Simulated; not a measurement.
The numbers below are computed, except where a source is named.
Species: the tennessine ion Ts90+. Configuration: [Ar] 3d7 4s2 (not the ground configuration). Code: a radial shooting solver on a logarithmic mesh with Libxc functionals. Model: Dirac Kohn-Sham, PBE, spin-unpolarised, spherical densities, finite nucleus; open shells fill j = l - 1/2 first; Fermi nuclear charge, rms radius 6.13 fm (estimated from 0.836 A^(1/3) + 0.57 fm).

Radial electron density D(r) = 4 pi r^2 rho(r):

```
   r/bohr * D(r) (the largest magnitude, 228, reaches the edge; | marks zero)
0.0004303 |         *
0.0004851 |           *
0.0005426 |            *
0.0006118 |              *
0.0006843 |                *
0.0007715 |                  *
0.0008699 |                    *
 0.000973 |                      *
 0.001097 |                         *
 0.001237 |                            *
 0.001384 |                              *
  0.00156 |                                 *
 0.001745 |                                    *
 0.001967 |                                       *
 0.002218 |                                          *
 0.002481 |                                             *
 0.002797 |                                               *
 0.003154 |                                                 *
 0.003528 |                                                   *
 0.003977 |                                                    *
 0.004449 |                                                     *
 0.005016 |                                                     *
 0.005656 |                                                     *
 0.006326 |                                                   *
 0.007132 |                                                  *
 0.007978 |                                                *
 0.008995 |                                              *
  0.01014 |                                            *
  0.01134 |                                          *
  0.01279 |                                          *
  0.01442 |                                           *
  0.01613 |                                            *
  0.01819 |                                               *
  0.02034 |                                                 *
  0.02293 |                                                    *
  0.02586 |                                                      *
  0.02892 |                                                      *
  0.03261 |                                                    *
  0.03677 |                                                 *
  0.04113 |                                            *
  0.04637 |                                        *
  0.05186 |                                      *
  0.05848 |                                     *
  0.06593 |                                       *
  0.07375 |                                         *
  0.08315 |                                          *
    0.093 |                                        *
   0.1049 |                                    *
   0.1182 |                             *
   0.1322 |                      *
   0.1491 |               *
   0.1681 |          *
    0.188 |      *
    0.212 |    *
   0.2371 |  *
   0.2674 | *
   0.3015 |*
   0.3372 *
   0.3802 *
   0.4286 *
   0.4794 *
   0.5406 *
```

D(r) has 3 maxima, at r = 0.00478, 0.0276, 0.0831 bohr, and minima at 0.0128, 0.0566 bohr, inside which lie 2.35, 10.88 electrons.

Time and hardware: the calculation behind this took 0.07 s of wall time on one thread (processor not recorded).
